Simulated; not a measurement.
Reaction (formal exchange of groups at a C–Al bond): `[NH2][AlH][CH2]Cl` + `[CH3][ZnH]` → `[CH3][Zn][CH2]Cl` + `[NH2][AlH2]`

Computed with an electronic-structure code on PBE0-D4/def2-TZVP structures; ΔE is electronic, products minus reactants. CCSD(T)/CBS adds triple-zeta CCSD(T) − MP2 to the extrapolated MP2 energy (def2 sets, frozen cores). This one scheme is used for every species. Scalar relativity is left out up to krypton. One conformer a species, not always the lowest. Close contacts that the SMILES don't draw, and that count in the energies: Cl···Al 2.70 Å in `[NH2][AlH][CH2]Cl`.

`[NH2][AlH][CH2]Cl`:

Z-matrix (Å, degrees):
```
Al
C 1 1.957
Cl 1 2.703 2 42.6
N 1 1.766 2 118.7 3 -100.2
H 1 1.578 2 121.2 3 79.2
H 2 1.088 1 119.6 3 109.6
H 2 1.088 1 119.9 3 -109.6
H 4 1.007 1 125.6 2 -0.8
H 4 1.007 1 124.1 2 172.4
```

`[CH3][ZnH]`:

Cartesian coordinates in Å:
```
C -0.390 -0.042 0.590
Zn 0.679 0.074 -1.027
H 0.233 0.073 1.481
H -1.154 0.739 0.612
H -0.896 -1.009 0.658
H 1.528 0.166 -2.314
```

`[CH3][Zn][CH2]Cl`:

```xyz
9

C     0.529    0.665   -1.779
Zn    0.130    0.040    0.009
C    -0.344   -0.608    1.793
Cl   -2.065   -1.146    1.687
H    -0.353    0.596   -2.419
H     0.856    1.708   -1.764
H     1.324    0.069   -2.232
H    -0.306    0.148    2.576
H     0.228   -1.472    2.129
```

`[NH2][AlH2]`:

Z-matrix (Å, degrees):
```
N
Al 1 1.766
H 1 1.007 2 124.9
H 1 1.007 2 124.9 3 180.0
H 2 1.583 1 117.9 3 -180.0
H 2 1.583 1 117.9 3 0.0
```

```csv
level,ΔE (eV)
HF/def2-TZVPP,0.16
MP2/CBS(def2),0.10
```

Q: What does CCSD(T)/CBS give? (An estimate is asked.)

A: The calculation gave: +0.13 eV. The listed levels differ from it by 0.03, -0.03 eV.

Largest T1 diagnostic among the species: 0.014.

The D4 term adds +0.03 eV with B3LYP and +0.02 eV with PBE0; it sums over pairs of atoms, weighted by their polarisabilities, and B3LYP, whose exchange is more repulsive, gets the larger term.

B3LYP here is the variant with VWN-RPA as its local correlation; programs differ in this.

CCSD(T)/CBS has its own doubt, a few kJ/mol, so smaller differences from it don't rank the levels.

Wall-clock times of runs on species here (6 to 9 atoms): PBE0-D4/def2-TZVPP single point (4 runs), 1 to 5.5 s each on 2 to 4 threads; PBE0-D4/def2-TZVP relaxation (4 runs), 3.7 to 33 s each on 2 to 4 threads; PBE0-D4/def2-TZVP vibrational analysis (3 runs), 20 s to 2.6 min each on 2 to 4 threads; CCSD(T)/def2-TZVPP single point (2 runs), 8 to 86 s each on 2 threads. They ran on various Arm Neoverse processors (where recorded). Some hosts were shared, so the times are rough. The program was a development build.
